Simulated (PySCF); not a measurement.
The gradient vanishes at this geometry of OsH4.

```xyz
5

Os    -0.0002    -0.0001     0.0002
H     -0.0228     0.0130     1.5847
H      1.5018    -0.0024    -0.5071
H     -0.7410     1.2890    -0.5497
H     -0.7382    -1.2995    -0.5277
```
Charge 0, spin multiplicity 1.

### Question
Is this stationary point a minimum or a saddle point for PBE0-D3(BJ)/def2-SVP with def2 ECPs, restricted, density fitting as run in PySCF 2.14.0? Give the evidence from the Hessian.

### Answer
Minimum. Modes (cm⁻¹): 818, 818, 818, 917, 917, 2282, 2284, 2285, 2311. Grid noise in these wavenumbers is a few cm⁻¹. No other multiplicity that converged ends lower. Spin–orbit coupling is left out, which matters for heavy atoms.
